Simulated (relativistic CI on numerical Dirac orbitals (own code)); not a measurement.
# One change at a time: Cm55+

Base calculation: Dirac-Coulomb-Breit CI, KLI orbitals optimised for each configuration, model QED (radiative potential, 1s self-energy scaled to tabulated hydrogen-like ionisation energies), unscaled Slater integrals.

Configuration list (outside the closed core [Ar] 3d10): 4s2 4p6 4d5, 4s2 4p6 4d4 4f, 4s2 4p5 4d6, 4s 4p6 4d5 4f, 4p6 4d7, 4p5 4d8, 4s2 4p6 4d3 5s2, 4s2 4p6 4d2 4f 5s2, 4s 4p6 4d3 4f 5s2. Double excitations out of closed p, d and f shells are left out; levels of such configurations are missing from the list, as are those of other unlisted configurations, and high levels can miss mixing partners.

Variants: (1) valence Slater integrals scaled by 0.9; (2) one mean potential for all configurations; (3) only the first 3 configurations. Shifts of the energy above 4s2 4p6 4d5 2D_5/2, in cm⁻¹, for the lowest level and the first level of each name with at least 55 % of one term (blank where a level changes its place among those of its configuration and J or its character, or is not in the variant):

| Level | Base | Δ(1) | Δ(2) | Δ(3) |
| --- | --- | --- | --- | --- |
| 4s2 4p6 4d5 2D_5/2 | 0 | 0 | 0 | 0 |
| 4s2 4p6 4d5 2D_3/2 | 728401 | -14037 | 0 | +534 |
| 4s2 4p6 4d5 4G_9/2 | 1126744 | +1963 | +76 | -589 |
| 4s2 4p6 4d5 2I_13/2 | 1146280 | -279 | +74 | -595 |
| 4s2 4p6 4d5 4D_1/2 | 1147899 | +394 | +69 | -581 |
| 4s2 4p6 4d5 2G_7/2 | 1200876 | -5339 | +58 | -594 |
| 4s2 4p6 4d5 4F_5/2 | 1206759 | -5564 | +54 | +69 |
| 4s2 4p6 4d5 2P_3/2 | 1352702 | -20212 | +20 | +137 |

At this charge energies of transitions that change n are usually good to better than 1 %, and those within a shell (Δn = 0) to a few per cent.

Ionisation energy from the two ground configurations alone: base 3359.86 eV. The NIST ASD value (theoretical) is 3360 eV.

LS names give the leading component of a level, which can be under half, so a name can repeat, a term be missing and a line seem to break the LS rules.

Run times: 4 timed runs behind this needed 0.4 to 1.5 s of wall time each, on one thread of Intel Xeon Platinum 8375C (Ice Lake). The hosts were shared, so the times are rough.
